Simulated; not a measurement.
Rf6+, configuration [Xe] 4f14 5d10 5f13 6s1 6p6 (not the ground configuration).

Calculated with a radial shooting solver on a logarithmic mesh with Libxc functionals: scalar-relativistic Kohn-Sham, BLYP, spin-polarised, spherical densities, finite nucleus; open shells are filled with parallel spins first (spin-orbit coupling, left out, can overturn this in heavy ions); Fermi nuclear charge, rms radius 5.95 fm (estimated from 0.836 A^(1/3) + 0.57 fm).

Energy parts (eV):
total: -1046330.95
kinetic: 1308695.11
electron-nucleus: -2712857.97
Hartree: 373919.33
exchange-correlation: -16087.42

Orbitals (lengths in bohr, moments of r in powers of bohr):
| orbital | occ. | eigenvalue (eV) | <r^4> | <r> | <1/r> |
|---|---|---|---|---|---|
| 1s up | 1 | -157737.1 | 9.863e-08 | 0.01124 | 156.3 |
| 1s down | 1 | -157737.0 | 9.863e-08 | 0.01124 | 156.3 |
| 2s up | 1 | -31061.65 | 0.00001262 | 0.04712 | 36.93 |
| 2s down | 1 | -31061.57 | 0.00001262 | 0.04712 | 36.93 |
| 2p up | 3 | -24494.62 | 0.00001337 | 0.04576 | 28.36 |
| 2p down | 3 | -24494.55 | 0.00001337 | 0.04576 | 28.36 |
| 3s up | 1 | -8198.382 | 0.0004447 | 0.1222 | 13.40 |
| 3s down | 1 | -8198.131 | 0.0004447 | 0.1222 | 13.40 |
| 3p up | 3 | -6423.696 | 0.0005947 | 0.1295 | 11.05 |
| 3p down | 3 | -6423.429 | 0.0005947 | 0.1295 | 11.05 |
| 3d up | 5 | -5169.665 | 0.0004696 | 0.1187 | 10.07 |
| 3d down | 5 | -5169.439 | 0.0004696 | 0.1187 | 10.07 |
| 4s up | 1 | -2291.629 | 0.008482 | 0.2615 | 5.875 |
| 4s down | 1 | -2291.413 | 0.008482 | 0.2615 | 5.875 |
| 4p up | 3 | -1715.151 | 0.01274 | 0.2876 | 4.963 |
| 4p down | 3 | -1714.945 | 0.01274 | 0.2876 | 4.963 |
| 4d up | 5 | -1237.227 | 0.01556 | 0.2969 | 4.467 |
| 4d down | 5 | -1236.998 | 0.01555 | 0.2969 | 4.467 |
| 4f up | 7 | -766.6039 | 0.01511 | 0.2850 | 4.124 |
| 4f down | 7 | -766.3120 | 0.01510 | 0.2850 | 4.124 |
| 5s up | 1 | -603.1132 | 0.1321 | 0.5250 | 2.746 |
| 5s down | 1 | -602.4091 | 0.1318 | 0.5248 | 2.747 |
| 5p up | 3 | -415.6575 | 0.2295 | 0.5991 | 2.305 |
| 5p down | 3 | -414.8009 | 0.2288 | 0.5987 | 2.307 |
| 5d up | 5 | -248.3030 | 0.4213 | 0.6855 | 1.949 |
| 5d down | 5 | -247.2588 | 0.4196 | 0.6848 | 1.952 |
| 6s up | 1 | -152.3307 | 2.638 | 1.110 | 1.207 |
| 6s down | 0 | -150.9193 | 2.665 | 1.113 | 1.204 |
| 6p up | 3 | -104.6955 | 5.954 | 1.355 | 0.9590 |
| 6p down | 3 | -103.6013 | 6.076 | 1.361 | 0.9536 |
| 5f up | 7 | -94.4578 | 1.532 | 0.8913 | 1.462 |
| 5f down | 6 | -93.2128 | 1.547 | 0.8916 | 1.463 |

The highest occupied level is 5f down at -93.213 eV. The configuration is held as typed, so some empty levels lie below it. The spin density at the nucleus is 5689 e/bohr^3 (1s 15, 2s 4, 3s -7, 4s 8, 5s -22, 6s 5690). Summed over all electrons, <r^2> = 37.59 bohr^2, which gives a Langevin (diamagnetic) susceptibility term of -29.8 x 10^-6 cm^3/mol. The electron density at the nucleus is 1.951e+07 e/bohr^3 (large components only).

Time and hardware: the run behind this took 0.44 s on one thread (processor not recorded).
